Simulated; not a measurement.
Results of a calculation; reference values are marked as such.
Dispersion coefficients C6 (hartree bohr^6) between ground-configuration atoms and ions, from the Casimir-Polder integral (3/pi) of alpha_A(iw) alpha_B(iw). Code: a radial shooting solver on a logarithmic mesh with Libxc functionals. Model: scalar-relativistic Kohn-Sham, LDA (Slater exchange, Perdew-Wang correlation), spin-polarised, spherical densities, finite nucleus; open shells are filled with parallel spins first (spin-orbit coupling, left out, can overturn this in heavy ions); Fermi nuclear charge, rms radius of each element as measured or else 0.836 A^(1/3) + 0.57 fm. Response by self-consistent Sternheimer equations with the Hartree and adiabatic LDA kernel, the relativistic mass of each level held fixed and spin-orbit coupling left out. For heavy and open-shell atoms this level of theory can miss by tens of per cent.

C6,Cs2+,Cm3+,Cu,Fm+,Hs+
Cs2+,85.41,,,,
Cm3+,70.83,61.11,,,
Cu,126.8,98.41,249.7,,
Fm+,166.6,132.6,308.5,386.6,
Hs+,157.8,127.8,257.3,330.3,300.7

Static polarisabilities (bohr^3): Cs2+ ([Kr] 4d10 5s2 5p5) 11.70, Cm3+ ([Rn] 5f7) 8.450, Cu ([Ar] 3d10 4s1) 39.11, Fm+ ([Rn] 5f12 7s1) 45.16, Hs+ ([Rn] 5f14 6d5 7s2) 27.98. The combination rule 2 Ca Cb / ((alpha_b/alpha_a) Ca + (alpha_a/alpha_b) Cb) gives 153.7 for Fm+-Cs2+, against 166.6 from the integral.

Run times: 5 timed runs behind this needed 2.3 to 7 s of wall time each (median 5.8 s), on one thread (processor not recorded).
